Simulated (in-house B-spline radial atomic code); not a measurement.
**No⁺: [Xe] 4f14 (5d3/2)4 (5d5/2)5 5f14 6s2 6p6 7s2 (with a hole in an inner shell)**

Computed with a radial B-spline atomic code at the basis-set limit: Dirac-Kohn-Sham relativistic LDA, spherical fractional occupations, Fermi nucleus of rms radius 5.89892 fm.

Z_r = [3n² - l(l+1)]/(2<r>); Z_e = n√(-2ε); the last column is Slater's effective charge. Values are occupation-weighted means over j. An effective charge above Z reflects the relativistic contraction of the inner shells.

| shell | electrons | ε (eV) | <r> (bohr) | Z_r | Z_e | Slater |
| --- | --- | --- | --- | --- | --- | --- |
| 1s | 2 | -148230 | 0.01169 | 128.31 | 104.38 | 101.70 |
| 2s | 2 | -28869 | 0.04811 | 124.72 | 92.13 | 97.85 |
| 2p | 6 | -23743 | 0.04603 | 108.62 | 83.55 | 97.85 |
| 3s | 2 | -7534.3 | 0.1259 | 107.22 | 70.60 | 90.75 |
| 3p | 6 | -6115.2 | 0.1312 | 95.27 | 63.60 | 90.75 |
| 3d | 10 | -4793.5 | 0.1218 | 86.20 | 56.31 | 80.85 |
| 4s | 2 | -2038.5 | 0.2711 | 88.53 | 48.96 | 74.25 |
| 4p | 6 | -1568.2 | 0.2938 | 78.30 | 42.94 | 74.25 |
| 4d | 10 | -1080.3 | 0.3063 | 68.56 | 35.64 | 62.85 |
| 4f | 14 | -633.7 | 0.2952 | 60.97 | 27.30 | 51.45 |
| 5s | 2 | -483.25 | 0.547 | 68.55 | 29.80 | 44.35 |
| 5p | 6 | -327.91 | 0.6162 | 59.23 | 24.55 | 44.35 |
| 5d | 9 | -162.24 | 0.7137 | 48.34 | 17.27 | 31.20 |
| 6s | 2 | -76.2 | 1.198 | 45.07 | 14.20 | 13.20 |
| 6p | 6 | -39.587 | 1.51 | 35.10 | 10.23 | 13.20 |
| 5f | 14 | -20.209 | 1.007 | 31.28 | 6.09 | 20.45 |
| 7s | 2 | -11.568 | 3.203 | 22.95 | 6.45 | 3.85 |

The least bound orbital is 7s1/2 at -11.57 eV, and it is also the most diffuse (<r> = 3.203 bohr). The part-filled 5d shell lies below the filled 7s shell in orbital energy.

For the 1s electron the small component carries 16.1 % of the norm, the zero-frequency Breit interaction raises the level by 730.9 eV, self-energy by 535.2 eV, and vacuum polarisation lowers it by 157.2 eV.

The calculation behind this took 1.4 s (wall time) on one thread (processor not recorded).
